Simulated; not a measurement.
Reactions of AlBrH4N2, SMILES `[NH2][Al]([NH2])[Br]`.

Gas-phase electronic energies from the program, PBE0-D4/def2-TZVP geometries. CBS: MP2 limit from def2 TZ/QZ plus the TZ coupled-cluster correction, frozen cores. This one scheme is used for every species, atoms too. Double bonds are as drawn, so ΔE can hold a change between cis and trans. Functionals use def2-TZVPP. Open shells (•) are unrestricted, without spin–orbit coupling. Spin–orbit coupling would lower the free atoms: a little for Al; clearly for Br. def2 core potentials past Kr. For Br, Ga, Ge, Sn outer-core shells are correlated without core-valence functions, so the limit isn't a true one: a few kJ/mol of doubt a bond, and 10 to 20 or more in all where bonds break to atoms. Scalar relativity is left out up to krypton. One conformer a species, not always the lowest.

```json
{"reaction": "`[NH2][Al]([NH2])[Br]` + H₂O → `[NH2][Al]([OH])[Br]` + NH₃", "r2SCAN-D4 (kJ/mol)": "-45", "CCSD(T)/CBS(def2) (kJ/mol)": "-41"}
{"reaction": "`[NH2][Al]([NH2])[Br]` + `[Br][GeH2][Br]` → `[NH2][AlH][NH2]` + `[Br][GeH]([Br])[Br]`", "r2SCAN-D4 (kJ/mol)": "90", "CCSD(T)/CBS(def2) (kJ/mol)": "91"}
{"reaction": "`[NH2][Al]([NH2])[Br]` + `B/C(C)=C/F` → `[BH2][Al]([NH2])[NH2]` + `C/C(Br)=C\\F`", "r2SCAN-D4 (kJ/mol)": "306", "CCSD(T)/CBS(def2) (kJ/mol)": "297"}
{"reaction": "`[NH2][Al]([NH2])[Br]` + HCl → `[NH2][Al]([Cl])[Br]` + NH₃", "r2SCAN-D4 (kJ/mol)": "-77", "CCSD(T)/CBS(def2) (kJ/mol)": "-75"}
{"reaction": "`[NH2][Al]([NH2])[Br]` + `N[Si](N)(F)F` → `[NH2][Al]([F])[Br]` + `N[Si](N)(N)F`", "r2SCAN-D4 (kJ/mol)": "7", "CCSD(T)/CBS(def2) (kJ/mol)": "4"}
{"reaction": "`[NH2][Al]([NH2])[Br]` → Al• + Br• + 4 H• + 2 N•", "r2SCAN-D4 (kJ/mol)": "2696", "CCSD(T)/CBS(def2) (kJ/mol)": "2719"}
{"reaction": "`[NH2][Al]([NH2])[Br]` + `[CH3][SnH]([OH])[Br]` → `[NH2][Al]([Br])[Br]` + `[CH3][SnH]([NH2])[OH]`", "r2SCAN-D4 (kJ/mol)": "46", "CCSD(T)/CBS(def2) (kJ/mol)": "41"}
{"reaction": "`[NH2][Al]([NH2])[Br]` + H₂S → `[NH2][Al]([NH2])[SH]` + HBr", "r2SCAN-D4 (kJ/mol)": "57", "CCSD(T)/CBS(def2) (kJ/mol)": "58"}
{"reaction": "`[NH2][Al]([NH2])[Br]` + H₂ → `[NH2][AlH][NH2]` + HBr", "r2SCAN-D4 (kJ/mol)": "152", "CCSD(T)/CBS(def2) (kJ/mol)": "149"}
{"reaction": "`[NH2][Al]([NH2])[Br]` + `[F][GaH][F]` → `[NH2][AlH][Br]` + `[NH2][Ga]([F])[F]`", "r2SCAN-D4 (kJ/mol)": "57", "CCSD(T)/CBS(def2) (kJ/mol)": "51"}
```

Largest T1 diagnostic: 0.018, for Al•.

Wall times of runs on species here (2 to 11 atoms): PBE0-D4/def2-TZVPP single point (25 runs), 0.05 to 13 s each; r2SCAN-D4/def2-TZVPP single point (25 runs), 0.2 to 16 s each; PBE0-D4/def2-TZVP relaxation (25 runs), 0.15 s to 2 min each; CCSD(T)/def2-TZVPP single point (25 runs), 0.1 s to 5 min each; PBE0-D4/def2-TZVP vibrational analysis (24 runs), 0.15 s to 6.4 min each. They ran on 2 to 4 threads of various AMD EPYC, Arm Neoverse and Intel Xeon processors (where recorded). Some hosts were shared, so the times are rough. The program was a development build.
